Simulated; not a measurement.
Reactions of `C[SiH2][CH2][GeH3]`.

Program: an electronic-structure code. Geometries: PBE0-D4/def2-TZVP. ΔE: electronic, gas phase. CBS: MP2 limit from def2 TZ/QZ plus the TZ coupled-cluster correction, frozen cores. This one scheme is used for every species. Functionals use def2-TZVPP. B3LYP here is the variant with VWN-RPA as its local correlation; programs differ in this. Open shells (•) are unrestricted, without spin–orbit coupling. For Ge outer-core shells are correlated without core-valence functions, which leaves a few kJ/mol of doubt a bond. Scalar relativity is left out up to krypton. Each species was taken in one conformer, which may not be the lowest.

```
                                                                   reaction  CCSD(T)/CBS(def2) (kcal/mol)
`C[SiH2][CH2][GeH3]` + `N[PH][AlH2]` → `C[SiH2]N[PH][AlH2]` + `[CH3][GeH3]`                         -12.8
                                `C[SiH2][CH2][GeH3]` → `C[CH2][GeH2][SiH3]`                           8.8
            `C[SiH2][CH2][GeH3]` + `C=NC#N` → `N#[C][GeH3]` + `C=NC[SiH2]C`                          -3.4
                 `C[SiH2][CH2][GeH3]` → `C[SiH2][GeH3]` + `[CH2]` (triplet)                             ?
                               `C[SiH2][CH2][GeH3]` → `C[SiH2]C` + `[GeH2]`                          39.1
            `C[SiH2][CH2][GeH3]` + `CC#CS` → `CC#C[SiH2]C` + `S[CH2][GeH3]`                          -5.8
                     `C[SiH2][CH2][GeH3]` → `[CH3]`• + `[SiH2][CH2][GeH3]`•                          94.1
 `C[SiH2][CH2][GeH3]` + `[OH][GeH2][F]` → `[F][GeH2][O][GeH3]` + `C[SiH2]C`                             ?
                    `C[SiH2][CH2][GeH3]` + H–F → `F[SiH2][CH2][GeH3]` + CH₄                         -33.8
                    `C[SiH2][CH2][GeH3]` + H₂S → `S[CH2][GeH3]` + `C[SiH3]`                             ?
```

(1) Fill in the missing values. (Estimate.)

Largest T1 diagnostic: 0.016, for `C=NC#N`.

Results:

(1) The calculation gave: `C[SiH2][CH2][GeH3]` → `C[SiH2][GeH3]` + `[CH2]` (triplet): +108.6 kcal/mol; `C[SiH2][CH2][GeH3]` + `[OH][GeH2][F]` → `[F][GeH2][O][GeH3]` + `C[SiH2]C`: -9.3 kcal/mol; `C[SiH2][CH2][GeH3]` + H₂S → `S[CH2][GeH3]` + `C[SiH3]`: +15.3 kcal/mol.

Wall times of runs on species here (2 to 14 atoms): PBE0-D4/def2-TZVPP single point (24 runs), 0.15 to 5.5 s each on 2 to 4 threads, plus one NVIDIA H100 GPU for 2 of the runs; PBE0-D4/def2-TZVP relaxation (24 runs), 0.6 to 70 s each on 2 to 4 threads, plus one NVIDIA H100 GPU for 2 of the runs; CCSD(T)/def2-TZVPP single point (24 runs), 0.25 s to 17 min each on 2 to 4 threads, plus one NVIDIA H100 GPU for 4 of the runs; PBE0-D4/def2-TZVP vibrational analysis (20 runs), 1.2 s to 4.6 min each on 2 to 4 threads. They ran on various AMD EPYC and Arm Neoverse processors (where recorded). Some hosts and some GPUs were shared, and the program was a development build.
